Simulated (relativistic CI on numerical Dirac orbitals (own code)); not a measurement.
**Inner-shell lines of Ho42+**

Calculated at this level of theory: Dirac-Coulomb-Breit CI, separate exchange-only KLI orbitals for each configuration, QED by a radiative potential, valence Slater integrals scaled by 0.9 (own radial code, finite nucleus).

Configuration list (outside the closed core 1s2 2s2 3s2 3p6): 2p6 3d7, 2p5 3d8, 2p5 3d7 4s. Levels of other configurations are missing.

The table holds the strongest lines. The upper levels have an inner-shell vacancy. Auger decay, open to those above the ionisation limit, is not computed, and radiative decays to configurations outside the model are missing too. Absolute energies can be off by a few tenths of a per cent, and at this charge the scaling can make term splittings too narrow, so close lines can change order. LS names give the leading component, which can be well under half, for lower levels too. Brackets number the levels in order of energy.

| E (eV) | Upper | Lower | A (s⁻¹) | gA (s⁻¹) |
| --- | --- | --- | --- | --- |
| 6849.3 | 2p5 3d8 4G°_9/2 [29] | 2p6 3d7 2H_9/2 [5] | 2.69e+14 | 2.69e+15 |
| 6854.9 | 2p5 3d8 2G°_7/2 [36] | 2p6 3d7 2G_7/2 [10] | 5.94e+14 | 4.75e+15 |
| 6857.4 | 2p5 3d8 2F°_5/2 [43] | 2p6 3d7 2D_3/2 [12] | 4.22e+14 | 2.53e+15 |
| 6858.7 | 2p5 3d8 2H°_11/2 [35] | 2p6 3d7 2H_11/2 [9] | 3.58e+14 | 4.29e+15 |
| 6859.4 | 2p5 3d8 4F°_9/2 [23] | 2p6 3d7 4F_9/2 [1] | 8.13e+14 | 8.13e+15 |
| 6859.8 | 2p5 3d8 4F°_7/2 [30] | 2p6 3d7 4F_7/2 [4] | 4.19e+14 | 3.35e+15 |
| 6860.8 | 2p5 3d8 4D°_5/2 [34] | 2p6 3d7 4P_5/2 [7] | 3.80e+14 | 2.28e+15 |
| 6863.5 | 2p5 3d8 2D°_5/2 [26] | 2p6 3d7 2D_5/2 [3] | 8.06e+14 | 4.83e+15 |
| 6863.5 | 2p5 3d8 2D°_5/2 [47] | 2p6 3d7 2F_7/2 [17] | 7.62e+14 | 4.57e+15 |
| 6863.6 | 2p5 3d8 2P°_3/2 [48] | 2p6 3d7 2D_5/2 [18] | 9.73e+14 | 3.89e+15 |
| 6864.7 | 2p5 3d8 2G°_7/2 [45] | 2p6 3d7 2H_9/2 [15] | 9.24e+14 | 7.39e+15 |
| 6867.4 | 2p5 3d8 4D°_3/2 [44] | 2p6 3d7 4F_5/2 [13] | 6.23e+14 | 2.49e+15 |
| 6867.7 | 2p5 3d8 2D°_3/2 [41] | 2p6 3d7 2F_5/2 [11] | 6.93e+14 | 2.77e+15 |
| 6868.3 | 2p5 3d8 2P°_3/2 [28] | 2p6 3d7 2D_5/2 [3] | 1.01e+15 | 4.05e+15 |
| 6869.7 | 2p5 3d8 2G°_9/2 [40] | 2p6 3d7 2H_11/2 [9] | 1.16e+15 | 1.16e+16 |
| 6869.8 | 2p5 3d8 2P°_3/2 [27] | 2p6 3d7 2P_3/2 [2] | 5.90e+14 | 2.36e+15 |
| 6870.9 | 2p5 3d8 4S°_3/2 [39] | 2p6 3d7 4P_5/2 [7] | 1.17e+15 | 4.70e+15 |
| 6874.3 | 2p5 3d8 2G°_7/2 [38] | 2p6 3d7 2H_9/2 [5] | 1.09e+15 | 8.76e+15 |
| 6874.9 | 2p5 3d8 4D°_7/2 [25] | 2p6 3d7 4F_9/2 [1] | 1.29e+15 | 1.03e+16 |
| 6876.3 | 2p5 3d8 4D°_5/2 [37] | 2p6 3d7 4F_7/2 [4] | 6.20e+14 | 3.72e+15 |
| 6876.4 | 2p5 3d8 2F°_5/2 [43] | 2p6 3d7 2G_7/2 [10] | 4.81e+14 | 2.88e+15 |
| 7663.0 | 2p5 3d8 2F°_7/2 [60] | 2p6 3d7 2D_5/2 [18] | 4.55e+14 | 3.64e+15 |
| 7664.0 | 2p5 3d8 2P°_3/2 [61] | 2p6 3d7 2D_5/2 [18] | 6.60e+14 | 2.64e+15 |
| 7669.4 | 2p5 3d8 4D°_7/2 [49] | 2p6 3d7 4P_5/2 [7] | 4.39e+14 | 3.51e+15 |
| 7669.8 | 2p5 3d8 2G°_9/2 [50] | 2p6 3d7 2H_11/2 [9] | 7.59e+14 | 7.59e+15 |
| 7671.5 | 2p5 3d8 2F°_5/2 [52] | 2p6 3d7 2G_7/2 [10] | 6.72e+14 | 4.03e+15 |
| 7673.3 | 2p5 3d8 4D°_7/2 [49] | 2p6 3d7 2H_9/2 [5] | 3.14e+14 | 2.51e+15 |
| 7673.5 | 2p5 3d8 2H°_9/2 [58] | 2p6 3d7 2H_9/2 [15] | 4.91e+14 | 4.91e+15 |
| 7676.3 | 2p5 3d8 2G°_9/2 [50] | 2p6 3d7 2H_9/2 [5] | 3.54e+14 | 3.54e+15 |
| 7676.9 | 2p5 3d8 2D°_5/2 [59] | 2p6 3d7 2F_7/2 [17] | 6.82e+14 | 4.09e+15 |
| 7677.9 | 2p5 3d8 2D°_3/2 [63] | 2p6 3d7 2D_3/2 [19] | 1.19e+15 | 4.75e+15 |
| 7679.1 | 2p5 3d8 4D°_7/2 [49] | 2p6 3d7 4F_7/2 [4] | 3.56e+14 | 2.85e+15 |
| 7683.3 | 2p5 3d8 2F°_7/2 [60] | 2p6 3d7 2F_7/2 [17] | 2.77e+14 | 2.22e+15 |
| 7686.5 | 2p5 3d8 2F°_7/2 [60] | 2p6 3d7 2H_9/2 [15] | 6.72e+14 | 5.37e+15 |
| 7686.9 | 2p5 3d8 2D°_5/2 [59] | 2p6 3d7 4F_5/2 [13] | 4.25e+14 | 2.55e+15 |

Time and hardware: the calculation behind this took 0.45 s (wall time) on one thread (processor not recorded).
